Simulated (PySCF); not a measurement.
# `InChI=1S/C4H11N2P/c1-5-3-4-6(2)7-5/h7H,3-4H2,1-2H3`

Cartesian coordinates in Å; atom numbers follow the order of the lines, from 1:
```xyz
18

C    -2.525    0.227    0.428
N    -1.307    0.184   -0.354
C    -0.684   -1.132   -0.416
C     0.762   -0.887   -0.822
N     1.136    0.301   -0.074
C     2.502    0.739   -0.241
P    -0.143    1.438   -0.189
H    -2.399   -0.172    1.441
H    -2.866    1.259    0.495
H    -3.294   -0.361   -0.080
H    -1.213   -1.756   -1.144
H    -0.723   -1.630    0.563
H     1.412   -1.721   -0.544
H     0.832   -0.731   -1.910
H     2.656    1.641    0.350
H     3.174   -0.041    0.121
H     2.755    0.958   -1.288
H    -0.084    1.691   -1.613
```

Method: GIAO B97-D/STO-3G magnetisability, rotational g tensor and spin-rotation constants, non-relativistic, gas phase in PySCF. Geometry: GFN2-xTB.

(1) Give the nuclear spin-rotation constants along the inertial axes (H = +C I·J) beside the isotropic shieldings.

Answers

(1) Rotational constants 4.2088, 1.7921, 1.3645 GHz. A star marks the isotopologue with that one atom substituted, in its own axes.
| atom | isotope | Caa (kHz) | Cbb (kHz) | Ccc (kHz) | mean (kHz) | σ (ppm) |
| --- | --- | --- | --- | --- | --- | --- |
| N2 | 14N | 0.028 | -0.011 | 0.046 | 0.021 | 296.1 |
| N5 | 14N | 0.055 | -0.003 | 0.041 | 0.031 | 290.4 |
| P7 | 31P | 4.853 | 1.961 | 1.802 | 2.872 | 464.7 |
| H8 | 1H | -0.467 | -0.193 | 0.023 | -0.212 | 31.8 |
| H9 | 1H | -0.432 | 0.020 | -0.153 | -0.189 | 31.6 |
| H10 | 1H | -0.205 | -0.114 | -0.115 | -0.144 | 31.4 |
| H11 | 1H | -0.319 | -0.102 | -0.079 | -0.167 | 31.0 |
| H12 | 1H | -0.462 | -0.177 | 0.017 | -0.207 | 31.5 |
| H13 | 1H | -0.313 | -0.068 | -0.113 | -0.165 | 31.1 |
| H14 | 1H | -0.471 | -0.185 | 0.028 | -0.209 | 31.4 |
| H15 | 1H | -0.452 | -0.012 | -0.125 | -0.196 | 31.6 |
| H16 | 1H | -0.346 | -0.075 | -0.102 | -0.174 | 31.4 |
| H17 | 1H | -0.398 | -0.205 | 0.004 | -0.200 | 31.9 |
| H18 | 1H | -0.414 | -0.155 | 0.042 | -0.176 | 30.6 |
| C1 | 13C* | 0.299 | 0.214 | 0.145 | 0.219 | 192.1 |
| C3 | 13C* | 0.496 | 0.159 | 0.186 | 0.281 | 182.3 |

For the geometry as given, no vibrational averaging.

Cost: the PySCF run behind this (18 atoms in its input) took 6.2 s on one thread of AMD EPYC 9R45, with a peak memory of 0.39 GiB. The host was shared with other jobs, which can slow a run.
